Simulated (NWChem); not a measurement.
Molecule: In2F6; SMILES of its parts [F][In]([F])[F].[F][In]([F])[F]

```xyz
8

In     0.0000     1.6701     0.0000
In     0.0000    -1.6701     0.0000
F      0.0000     0.0000     1.3327
F      1.7887     2.4501     0.0000
F     -1.7887     2.4501     0.0000
F      0.0000     0.0000    -1.3327
F      1.7887    -2.4501     0.0000
F     -1.7887    -2.4501     0.0000
```
Atoms are numbered in this order, from 1.

Computed with NWChem. Medium grid unless said otherwise, to which SCAN and Minnesota functionals are sensitive. All runs use the structure optimised with PBE-D3(BJ)/def2-SVP. No frequency run checked for a minimum. def2 effective core potentials on In; no spin-orbit coupling. Hybrids' shares of exact exchange are those that their runs print; pure functionals count as 0. The functionals differ in more than this share.

```
row                    share of exact exchange  orbital gap (eV)
---------------------  -----------------------  ----------------
PBE/def2-SVP                              0.00              4.26
HCTH/407/def2-SVP                         0.00              4.39
TPSSh/def2-SVP                            0.10              5.72
B3LYP/def2-SVP                            0.20              6.56
M05-2X/def2-SVP                           0.56             10.41
Hartree-Fock/def2-SVP                     1.00          withheld
```

### Question
Fit a straight line of the last column on the one before it, predict the withheld value, and compare with the run.

### Answer

1. Means of the 5 shown rows: x = 0.172, y = 6.268. Slope Σ(x − x̄)(y − ȳ)/Σ(x − x̄)² = 2.323/0.2157 = 10.77; intercept 4.416.
2. The shown rows scatter about the line by 0.125 (root mean square); the largest residual is +0.23, at TPSSh/def2-SVP.
3. At x = 1.00 (Hartree-Fock/def2-SVP; beyond the shown range) the line gives 15.19.
4. The run gives 16.11, +0.92 from the line, 7.4 times the scatter.
